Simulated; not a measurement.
Mean bond length (Å) of eight silicon and germanium compounds: PBE-D3(BJ) beside B3LYP-D3(BJ), computed with an electronic-structure code for isolated molecules in the bases named; differences from unrounded values. The eight are the first of their class met in an unordered collection, after screening for sound electronic states; none was chosen by its value. Each level has its own optimised geometry.

| molecule | basis | B3LYP-D3(BJ) | PBE-D3(BJ) | difference |
|---|---|---|---|---|
| C2H4F2OSi, SMILES FC1(F)OC[SiH2]1 | def2-SVP | 1.458 | 1.467 | 0.009 |
| GeH₇NSSi, SMILES N[SiH2][S][GeH3] | def2-SVP | 1.577 | 1.587 | 0.009 |
| CH7ClO2Si2, SMILES Cl[SiH2]O[SiH2]CO | def2-SVP | 1.489 | 1.500 | 0.011 |
| C₃H₈OSi₂, SMILES O[Si@H]1[SiH2]C=CC1 | def2-SVP | 1.467 | 1.475 | 0.008 |
| CH₆BClSi, SMILES CB([SiH3])Cl | def2-SVP | 1.463 | 1.470 | 0.007 |
| C3H4O2Si, SMILES C1([SiH2]C(C1)=O)=O | def2-SVP | 1.464 | 1.473 | 0.009 |
| C₂H₁₃NSi₃, SMILES [SiH3]C[Si@@H](C)[SiH2]N | def2-SVP | 1.461 | 1.471 | 0.009 |
| C4H7NSi, SMILES C#CC(=C)[SiH2]N | def2-SVP | 1.325 | 1.334 | 0.009 |

PBE-D3(BJ) lies below B3LYP-D3(BJ) in 0 and above it in 8 of the eight; the mean signed difference is 0.009 and the largest 0.011 Å.
